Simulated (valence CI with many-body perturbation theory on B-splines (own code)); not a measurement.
**Which ion has this spectrum?**

A relativistic CI+MBPT calculation for an atom or ion with 5 electrons gives these levels (eV):

```tsv
J	Parity	E	g
1/2	odd	0.0	0.59
1/2	even	356.3	1.98
3/2	odd	2948.6	1.28
3/2	even	3201.8	1.60
5/2	even	3244.8	1.28
1/2	even	3337.8	1.28
3/2	even	3338.7	0.96
3/2	odd	3704.3	1.29
5/2	even	6168.2	1.41
1/2	even	6303.5	1.91
3/2	even	6304.0	1.15
3/2	odd	6590.2	1.42
5/2	odd	6612.0	1.15
1/2	odd	6685.4	0.59
```

The energies are calculated, and their last digits are not significant.

**Question.** Which is it?
A. Po79+
B. Ra83+
C. At80+
D. Rn81+

**Answer.** D. Rn81+, ground level (2s^2 2p1/2) J=1/2.

The run behind this needed 95 s (wall time) on one thread of Arm Neoverse V1. The host was shared with other jobs, which can slow a run.
